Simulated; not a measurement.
# A barrier at the coupled-cluster level

Start structure (CH$_{5}$AlOS, closed shell), relaxed at PBE0-D4/def2-TZVP:

```xyz
9
angstrom
Al -0.2471 -0.2225 -0.4660
C 0.7481 0.8789 0.7786
S -1.3338 -2.0381 0.1061
H -0.9881 -1.9262 1.3996
O -0.2921 0.2254 -2.0987
H 0.6875 0.5162 1.8067
H 0.3767 1.9076 0.7591
H 1.8039 0.9163 0.4948
H -0.7551 -0.2577 -2.7802
```

The step: CH₅AlOS ([CH3][Al]([OH])[SH]) → AlHSO ([OH][Al][S]) + CH₄; bonds formed: C2–H4; bonds broken: Al1–C2, S3–H4. Program: an electronic-structure code. Basis: def2-TZVPP and def2-QZVPP. Cores are frozen in the correlated methods. Extrapolation: Hartree–Fock as exp(−7.88 √X), correlation as X^−2.97. Energies below are by CCSD(T) at an estimated basis limit (MP2 extrapolated from triple and quadruple zeta, plus CCSD(T) − MP2 in triple zeta).

**Question.** What are the electronic barrier and the energy of the step, from the start structure to the end structure? (To be estimated.)

**Answer.** Computed: Barrier 2.090 eV; step energy 1.123 eV (uphill); reverse barrier, their difference, 0.966 eV. Barrier and step energy count from the start structure, the reverse barrier from the end structure.

The saddle point: One imaginary mode of 1295i cm⁻¹.
```tsv
pair	start (Å)	saddle (Å)	end (Å)
C2–H4	3.36	1.41	1.10
Al1–C2	1.94	2.09	2.89
S3–H4	1.34	1.81	3.04
```

Zero-point energy (harmonic, PBE0-D4): ZPE is 1.602 eV at the start and 1.550 eV at the saddle, so the barrier goes from 2.090 to 2.038 eV.

No T1 diagnostic of these runs exceeds 0.016. The start structure is not quite a true minimum (one mode of 33i cm⁻¹). The end structure is not quite a true minimum (one mode of 40i cm⁻¹).

Labels in which every atom is bracketed show which atoms are joined, not bond orders.

For scale, one of the runs: CCSD(T)/def2-TZVPP, 216 basis functions, launched by `dft run in.yaml --threads 4 --pin off --events-out ev --progress --plain --max-ram 9574MiB`. Time: 52 s of wall clock on 4 CPU threads of an Arm Neoverse V1; the host was shared. Peak host memory: 3 GiB.
